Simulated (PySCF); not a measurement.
**NQR parameters of `[CH3][PbH2][C]#[C][AlH2]`, C₃H₇AlPb**

Bonds (- single, = double, # triple, : aromatic): C1-Pb2 2.222 Å, Pb2-C3 2.187 Å, C3#C4 1.231 Å, C4-Al5 1.907 Å. C1 carries H6, H7, H8; Pb2 carries H9, H10; Al5 carries H11, H12.

Method: field gradients with picture change at PBE0/pcJ-1 (dyall-v2z on Pb, pcJ-1 with s functions decontracted on Al), 2c X2C, spin–orbit coupling included (SNSO), no solvent, finite nuclei, PBE0-D3(BJ)/def2-SVP geometry; PySCF 2.14.0.

Quadrupole moments (barn): 27Al 0.1466.

(1) Give Vzz, the asymmetry η and eQq/h.

(2) What do the heavy atoms' gradients become without picture change, and without relativity?

## Answers

(1) 
| nucleus | atoms | Vzz (au) | η | eQq/h (MHz) |
| --- | --- | --- | --- | --- |
| 27Al | Al5 | 1.424 | 0.09 | 49.1 |

(2) 
```csv
atoms,with picture change,without,non-relativistic
Pb2,3.661,4.873,2.593
```

Vzz in au. Without picture change the untransformed operator acts on decoupled orbitals, whose amplitude near the nucleus is too large.

Time and hardware: of two timed runs behind this (inputs of 12 atoms), the shorter took 74 s of wall time and the longer 4.3 min, on one thread of AMD EPYC 9R45. The hosts were shared with other jobs.
